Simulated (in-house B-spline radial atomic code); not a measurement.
Ionisation energies with and without relativity, with size and susceptibility from the Dirac run. Dirac energy differences include first-order Breit, QED and recoil terms. NIST's values go from ground level to ground level; the uncertainty of those that are theory runs from under 0.1 % in few-electron ions to several per cent in heavy many-electron ones. Computed with a radial B-spline atomic code at the basis-set limit: non-relativistic Hartree-Fock and Dirac-Hartree-Fock, averages of the configuration (point nuclei without relativity, finite nuclei with it).

For ions that NIST doesn't list, the configuration is carried over from the isoelectronic series.

```json
{"ion": "F4+", "configuration": "[He] 2s2 2p1", "configuration after": "[He] 2s2", "ionisation non-relativistic (eV)": "114.09", "ionisation Dirac Breit and QED (eV)": "114.09", "tabulated value (eV)": "114.249", "tabulated kind": "semi-empirical", "radius at density 0.001 (bohr)": "2.064", "diamagnetic susceptibility (10⁻⁶ cm³/mol)": "-1.9504"}
{"ion": "Cl4+", "configuration": "[Ne] 3s2 3p1", "configuration after": "[Ne] 3s2", "ionisation non-relativistic (eV)": "66.72", "ionisation Dirac Breit and QED (eV)": "66.72", "tabulated value (eV)": "67.68", "tabulated kind": "semi-empirical", "radius at density 0.001 (bohr)": "2.832", "diamagnetic susceptibility (10⁻⁶ cm³/mol)": "-6.6138"}
{"ion": "Br4+", "configuration": "[Ar] 3d10 4s2 4p1", "configuration after": "[Ar] 3d10 4s2", "ionisation non-relativistic (eV)": "58.17", "ionisation Dirac Breit and QED (eV)": "58.32", "tabulated value (eV)": "59.595", "tabulated kind": "measured", "radius at density 0.001 (bohr)": "3.063", "diamagnetic susceptibility (10⁻⁶ cm³/mol)": "-12.591"}
{"ion": "I4+", "configuration": "[Kr] 4d10 5s2 5p1", "configuration after": "[Kr] 4d10 5s2", "ionisation non-relativistic (eV)": "49.16", "ionisation Dirac Breit and QED (eV)": "49.53", "tabulated value (eV)": "51.52", "tabulated kind": "measured", "radius at density 0.001 (bohr)": "3.42", "diamagnetic susceptibility (10⁻⁶ cm³/mol)": "-23.14"}
{"ion": "At4+", "configuration": "[Xe] 4f14 5d10 6s2 6p1", "configuration after": "[Xe] 4f14 5d10 6s2", "ionisation non-relativistic (eV)": "45.53", "ionisation Dirac Breit and QED (eV)": "46.79", "tabulated value (eV)": "50.39", "tabulated kind": "semi-empirical", "radius at density 0.001 (bohr)": "3.507", "diamagnetic susceptibility (10⁻⁶ cm³/mol)": "-31.923"}
{"ion": "Ts4+", "configuration": "[Rn] 5f14 6d10 7s2 7p1", "configuration after": "[Rn] 5f14 6d10 7s2", "ionisation non-relativistic (eV)": "41.32", "ionisation Dirac Breit and QED (eV)": "44.59", "tabulated value (eV)": "-", "tabulated kind": "-", "radius at density 0.001 (bohr)": "3.606", "diamagnetic susceptibility (10⁻⁶ cm³/mol)": "-44.118"}
```

Timing: 24 timed runs behind this took 0.02 to 1.9 s of wall time each (median 0.26 s), on one thread (processor not recorded).
